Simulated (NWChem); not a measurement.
# Ga2Cl6; SMILES of its parts [Cl][Ga]([Cl])[Cl].[Cl][Ga]([Cl])[Cl]

```xyz
8

Ga     0.0000     1.6532     0.0000
Ga     0.0000    -1.6532     0.0000
Cl     0.0000     0.0000     1.6791
Cl     1.8903     2.6597     0.0000
Cl    -1.8903     2.6597     0.0000
Cl     0.0000     0.0000    -1.6791
Cl     1.8903    -2.6597     0.0000
Cl    -1.8903    -2.6597     0.0000
```
Atoms are numbered in this order, from 1.

Results from NWChem. Pople sets run with spherical d functions. Structure relaxed at the PBE-D3(BJ)/def2-SVP level. No frequency run checked for a minimum. Field at 589 nm.

For level B3LYP/def2-SVP:

```yaml
isotropic polarisability (bohr³): 107.1
anisotropy (bohr³): 40.7
```

Question: Estimate the same quantities for level B3LYP/6-31G*.

Answer: isotropic polarisability (bohr³): 116.7
anisotropy (bohr³): 42.1
